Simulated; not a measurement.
Excited configurations of Cf: one electron is placed in a higher orbital outside [Rn] 5f10 7s1. The ground configuration is [Rn] 5f10 7s2. Method: Dirac Kohn-Sham, PBE, spin-unpolarised, spherical densities, finite nucleus; open shells are shared between the two j in proportion to 2j + 1; Fermi nuclear charge, rms radius 5.84 fm (estimated from 0.836 A^(1/3) + 0.57 fm); computed with a radial shooting solver on a logarithmic mesh with Libxc functionals. Excitation = E - E(ground); binding = E(ion) - E, where the ion is the core of charge +1; n* = 1/sqrt(2 binding) in atomic units, and the quantum defect is n - n*. Eigenvalue and <r> are those of j = l + 1/2.

outer orbital	excitation (eV)	binding (eV)	n*	quantum defect	eigenvalue (eV)	<r> (bohr)
6d	3.169	3.434	1.991	4.009	-0.711	4.461
6f	5.678	0.924	3.838	2.162	-0.430	16.97
7p	3.177	3.425	1.993	5.007	-1.490	6.195
7d	5.171	1.432	3.083	3.917	-0.702	12.24
7f	5.957	0.645	4.593	2.407	-0.367	28.62

The Delta-SCF ionisation energy is 6.602 eV (NIST Atomic Spectra Database: 6.282 eV, measured). Self-interaction in the functional shifts the binding energies and quantum defects, so they are the method's values and not measured ones. Spin polarisation and multiplet splitting are left out, so open shells lie too high by an amount that depends on their filling. Sharing an open shell by 2j + 1 raises it above the true ground level by a part of the spin-orbit splitting, which enters the differences from NIST.

Beside tabulated values, note that spin-unpolarised runs miss the spin-polarisation part of the exchange energy of open shells.

Time and hardware: 7 timed runs behind this took 0.26 to 0.37 s of wall time each (median 0.31 s), on one thread (processor not recorded).
